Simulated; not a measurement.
A nudged elastic band was laid between two geometries of ClH + Ge2H6 (10 atoms, charge 0, multiplicity 1).

Theory: RKS PBE-D4/def2-mTZVP.

```yaml
movable_images: 5
climbing_image: yes
spring: 5.0 eV/Å²
optimiser: quadratic models (default)
start_path: through a guess of the saddle point
force_threshold: 0.05 eV/Å
iteration_limit: 60
end_points: relaxed
```

Initial state:

```xyz
10
Properties=species:S:1:pos:R:3
Ge -0.183 -0.141 -0.110
H -0.213 -0.162 1.448
H 1.305 -0.178 -0.538
Ge -1.307 1.853 -0.942
H -2.762 1.509 -1.349
H -1.344 2.947 0.150
H -0.564 2.405 -2.182
H -0.872 -1.441 -0.593
Cl 1.683 2.636 1.884
H 1.069 1.506 2.124
```

Final state:

```xyz
10
Properties=species:S:1:pos:R:3
Ge 0.506 0.265 -0.573
H -0.840 0.849 3.008
H 1.173 -0.290 -1.858
Ge -1.233 1.910 -1.012
H -2.428 1.222 -1.722
H -1.712 2.523 0.324
H -0.670 3.022 -1.926
H 0.056 -0.908 0.332
Cl 2.111 1.285 0.530
H -0.153 1.055 2.788
```

(1) What changes between the two ends?

(2) Give the energies along the band, and the barrier.

(3) What is the geometry of the highest image?

Answers

(1) Bonds broken: Ge1–H2, Cl9–H10. Bonds formed: Ge1–Cl9, H2–H10. ClH + Ge2H6 becomes ClGe2H5 + H2.

(2) The run converged. The highest image is number 2 of 0 to 6, 32.1 kcal/mol above the first end and 46.5 kcal/mol above the last; the last end lies 14.5 kcal/mol below the first. A structure lower than the first end lies on the path between it and the top, so the climb from that side starts below the end, which may itself be a saddle point or a shallow side well. Neighbouring images differ by up to 1.4 eV, so the band resolves the path poorly. A vibrational analysis at the climbing image gives one clearly imaginary mode, 881i cm⁻¹: a first-order saddle point. The orbitals stay closed-shell, which can raise the energy where a bond breaks towards radicals; this wasn't checked here.

| image | path coordinate (Å) | energy (kcal/mol) | Ge1–H2 (Å) | Cl9–H10 (Å) | Ge1–Cl9 (Å) |
| --- | --- | --- | --- | --- | --- |
| 0 | 0.00 | 0.0 | 1.56 | 1.31 | 3.89 |
| 1 | 1.56 | -0.2 | 1.56 | 1.31 | 3.85 |
| 2 | 3.11 | 32.1 | 1.90 | 1.84 | 2.73 |
| 3 | 4.17 | 3.8 | 2.59 | 2.23 | 2.29 |
| 4 | 5.22 | -12.0 | 3.24 | 2.64 | 2.21 |
| 5 | 6.28 | -14.3 | 3.82 | 3.09 | 2.20 |
| 6 | 7.34 | -14.5 | 3.87 | 3.21 | 2.20 |

(3) 
```xyz
10
Properties=species:S:1:pos:R:3:forces:R:3
Ge -0.005 0.178 -0.050 0.00 0.00 0.00
H 0.233 0.007 1.826 0.01 0.01 0.00
H 1.302 -0.355 -0.670 0.00 0.00 0.00
Ge -1.304 2.038 -0.930 0.00 0.00 0.00
H -2.449 1.470 -1.815 0.00 0.00 0.00
H -1.902 2.782 0.280 0.00 0.00 0.00
H -0.354 2.933 -1.747 0.00 0.00 0.00
H -0.905 -1.070 0.269 0.00 0.00 0.00
Cl 1.497 2.209 0.979 0.00 -0.01 0.00
H 0.698 0.743 1.749 0.00 -0.01 0.00
```

The run took 2.8 min on 4 threads of Arm Neoverse V1 (shared host), peak memory 0.18 GiB.
